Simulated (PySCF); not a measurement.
# Molecular orbitals of InAt⁺

HSE06 at R = 3.406 Å; basis In def2-SVP with ECP28, At def2-SVP with ECP60; scalar-relativistic core potentials; PySCF 2.14. State: ²Π (doublet), unpaired electrons π ↑. Only the outer orbitals are listed, counted within each symmetry, core potentials removing the inner ones.

```csv
spin,orbital,occ.,ε (eV),on In (%),main shells (%)
α,8σ,1,-14.84,85,"84 In s, 14 At p"
α,5π,1,-13.13,1,99 At p
α,9σ,1,-12.11,23,"77 At p, 15 In s"
α,5π,1,-12.00,1,99 At p
α,6π,0,-7.32,99,99 In p
α,6π,0,-7.25,99,99 In p
α,10σ,0,-6.64,91,91 In p
β,7σ,1,-25.04,1,99 At s
β,8σ,1,-14.81,88,"87 In s, 11 At p"
β,9σ,1,-11.81,22,"78 At p, 12 In s, 9 In p"
β,5π,1,-11.64,1,99 At p
β,5π,0,-10.46,2,98 At p
β,6π,0,-7.27,98,98 In p
β,6π,0,-7.25,98,98 In p
```

Which are the highest filled and the lowest empty level, where do they sit, and how wide is the gap?

Highest filled β 5π at -11.64 eV (in %: 99 At p); lowest empty β 5π at -10.46 eV (in %: 98 At p); the gap at HSE06 is 1.18 eV. Both belong to one degenerate shell, split only by its one-sided filling, so this is no excitation gap.

- bond order (Mayer): 0.40
- ⟨S²⟩: 0.752
- charge on In (Mulliken, basis-dependent): 0.79
- charge on In (Löwdin, basis-dependent): 0.67
- dipole moment (positive dipole points towards At; it is taken about the centre of mass and depends on that origin): -6.14 D

These are scalar-relativistic numbers at best; spin–orbit coupling would shift them, the dissociation energy most. The state is the lowest determinant that a PBE0 search found; another state may lie lower at other levels.
